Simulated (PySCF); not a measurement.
Structure problem from calculated spectra and properties.

Formula: C7H10.

* 1H NMR: chemical shifts (computed TMS as zero) by class: 2.52 (1 H), 2.17 (1 H), 1.73 (2 H), 1.42 (2 H), 1.39 (2 H), 1.19 (2 H) ppm [GIAO HF/pcSseg-1]
* Triplet: lowest triplet excitation (Tamm–Dancoff): 5.35 eV [TDA B3LYP/def2-SVPD]
* 13C NMR: chemical shifts (computed TMS as zero) by class: 90.8 (1 C), 77.7 (1 C), 33.0 (2 C), 26.4 (2 C), 22.0 (1 C) ppm [GIAO HF/pcSseg-1]
* Rotational structure: rotational constants A, B, C: 5.737, 1.845, 1.581 GHz [PBE0-D3(BJ)/def2-SVP]
* UV, first state: lowest singlet excitation: 6.42 eV (193 nm, f = 0.004) [TDDFT B3LYP/def2-SVPD]
* Polarisability: 80.2 au [B3LYP/def2-SVPD]
* Valence photoelectron: vertical ionisation energy: 9.60 eV [ΔSCF B3LYP/def2-SVPD]
* Dipole: 0.99 D [B3LYP/def2-SVPD]
* UV, strongest line: among the 10 lowest singlet transitions: S7 at 7.53 eV (165 nm, f = 0.031) [TDDFT B3LYP/def2-SVPD]
* Couplings: largest of the computed one-bond spin–spin couplings (means over like bonds): 13C–1H +270.8, 13C–13C +195.3, 13C–1H +138.9 (×2), 13C–1H +137.9 (×2), 13C–1H +137.6, 13C–1H +135.7 (×2), 13C–1H +134.8 (×2), 13C–13C +75.9 Hz [B3LYP/pcJ-1, spin–dipole term left out]

The electronic properties come from PySCF, for the isolated species, density fitting. Levels stand in brackets. Isolated species at its PBE0-D3(BJ)/def2-SVP geometry (one conformer only). Each NMR value is the plain mean over a class of atoms that symmetry, rotation or inversion makes alike.

**Question.** What is the compound? Reason from the data.

**Answer.** Numbering: `[CH:1]#[C:2][CH:3]1[CH2:4][CH2:5][CH2:6][CH2:7]1`. Its formula, C7H10, gives 3 degrees of unsaturation: 1 ring and 2 π bonds in the structure found. 7 carbons fall into 5 classes; from least to most shielded: alkyne carbon [C2] (90.8 ppm), terminal alkyne carbon [C1] (77.7 ppm), ring CH2 carbon [C4/C7] (33.0 ppm, 2 C, up to 2.6 ppm apart in this geometry), ring CH2 carbon [C5/C6] (26.4 ppm, 2 C), propargylic carbon [C3] (22.0 ppm). Hydrogen classes from least to most shielded: 1 H on a terminal alkyne carbon, C1 (2.52 ppm), 1 H on a propargylic carbon, C3 (2.17 ppm), 2 H on 2 ring CH2 carbons, C4/C7 (1.73 ppm), 2 H on 2 ring CH2 carbons, C4/C7 (1.42 ppm), 2 H on 2 ring CH2 carbons, C5/C6 (1.39 ppm), 2 H on 2 ring CH2 carbons, C5/C6 (1.19 ppm, a mean of values up to 0.5 ppm apart in this geometry). The couplings run between: +270.8 Hz, terminal alkyne carbon [C1] and its hydrogen; +195.3 Hz, terminal alkyne carbon [C1] and alkyne carbon [C2]; +138.9 Hz, ring CH2 carbon [C4] and its hydrogen (with 1 like pair); +137.9 Hz, ring CH2 carbon [C4] and its hydrogen (with 1 like pair); +137.6 Hz, propargylic carbon [C3] and its hydrogen; +135.7 Hz, ring CH2 carbon [C5] and its hydrogen (with 1 like pair); +134.8 Hz, ring CH2 carbon [C5] and its hydrogen (with 1 like pair); +75.9 Hz, alkyne carbon [C2] and propargylic carbon [C3]. The first electron is taken from the HOMO, whose largest Löwdin shares are 0.40 on the terminal alkyne carbon, 0.36 on the alkyne carbon, 0.06 on the propargylic carbon and 0.05 on a ring CH2 carbon. The optimised geometry has point group C1 and is an asymmetric top. Structure: `C1CCCC1C#C` (cyclopentylacetylene). Computed isomers that give other values at the same levels: `C=CC(C=C)C=C` (rotational constant A: 3.062 GHz; this holds for the one conformer computed); `C=C1C=C1CCC` (rotational constant A: 9.638 GHz; this holds for the one conformer computed); `C=C/C=C\CC=C` (rotational constant A: 9.255 GHz; this holds for the one conformer computed). The assignments are read from this structure; whether some other isomer fits the data as well wasn't checked.

Wall times with 17 atoms in the input: HF/pcSseg-1 NMR shielding, 13 s; PBE0-D3(BJ)/def2-SVP geometry optimisation (4 runs), 39 to 82 s each; B3LYP/pcJ-1 indirect spin-spin coupling, 1.9 min; TDDFT B3LYP/def2-SVPD, 3.7 min. They ran on one thread (processor not recorded). This isn't a like-for-like benchmark.
